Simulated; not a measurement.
Input:
A basis named .json is the Basis Set Exchange file of that set.

Input:
```yaml
crystal:
  periodic: [false, false, false]
  atoms:
    - {symbol: Te, position_ang: [0.04424944, 0.01794832, 1.08398968]}
    - {symbol: I, position_ang: [0.96386790, -1.85549558, -0.54142374]}
    - {symbol: I, position_ang: [-1.00728245, 1.83788590, -0.52211331]}
basis:
  gaussian:
    orbitals: def2-QZVPP.json
hamiltonian:
  xc: {name: PBE0}
total_charge: 1
magnetization: {spin_polarized: true, initial_magnetization: 1}
```

### Question
What final total energy does it print?

### Answer
-863.24581 Eh (PBE0/def2-QZVPP). The basis has 246 functions.
